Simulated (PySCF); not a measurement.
Ce(MeCOO)4 at several levels of theory

Computed with PySCF 2.14.0 (density fitting, no spin-orbit coupling) at the geometry relaxed with TPSS:

```xyz
29
Ce(MeCOO)4 (singlet)
Ce    0.0000    0.0000    0.0245
O     1.4518    0.3471    1.8762
O     1.4613    1.8924    0.3016
C     1.8917    1.4709    1.4304
C     2.8759    2.2723    2.2378
H     3.2669    3.1139    1.6488
H     2.3640    2.6541    3.1388
H     3.6934    1.6159    2.5793
O    -1.4518   -0.3471    1.8762
O    -1.4613   -1.8924    0.3016
C    -1.8917   -1.4709    1.4304
C    -2.8759   -2.2723    2.2378
H    -3.2669   -3.1139    1.6488
H    -2.3640   -2.6541    3.1388
H    -3.6934   -1.6159    2.5793
O     1.4466   -1.8547   -0.3313
O     1.4603   -0.2772   -1.8734
C     1.8906   -1.4058   -1.4524
C     2.8800   -2.2103   -2.2504
H     3.2766   -1.6183   -3.0868
H     3.6928   -2.5558   -1.5909
H     2.3697   -3.1086   -2.6399
O    -1.4466    1.8547   -0.3313
O    -1.4603    0.2772   -1.8734
C    -1.8906    1.4058   -1.4524
C    -2.8800    2.2103   -2.2504
H    -3.2766    1.6183   -3.0868
H    -3.6928    2.5558   -1.5909
H    -2.3697    3.1086   -2.6399
```

```csv
level,basis,state,HOMO (eV),gap (eV),charge on Ce1 (e),population of f-type functions on Ce1 (polarisation alone where 4f lies in the core),dipole about the centre of mass (D),largest force component (eV/Å)
TPSS,"Ce lcecp-2-SVP with ECP46, O def2-SVP, C def2-SVP, H def2-SVP",singlet,–,–,1.50,0.15,0.29,0.01
r2SCAN,the same,singlet,–,–,1.60,0.15,0.32,0.49
BLYP,the same,singlet,–,–,1.31,0.16,0.30,0.25
PBE0,the same,singlet,–,–,1.65,0.16,0.31,0.94
```

In the lcecp rows the 4f levels are missing from HOMO and gap, and the state counts the valence alone.

Charges are Mulliken's, which hang on the basis. The relaxation used the grid (50, 194), these runs (75, 302) or, all-electron (x2c bases, spin-free X2C Hamiltonian), (99, 590).

Problem. What does TPSSh with Ce lcecp-2-SVP with ECP46, O def2-SVP, C def2-SVP, H def2-SVP give here?

Solution. state singlet, charge on Ce1 (e) 1.60, population of f-type functions on Ce1 (polarisation alone where 4f lies in the core) 0.15, dipole about the centre of mass (D) 0.30, largest force component (eV/Å) 0.39. Time: 74 s on 8 threads of Arm Neoverse V1, on a shared host, from an already converged density.

No frequency check is given that shows the relaxed geometry to be a minimum.
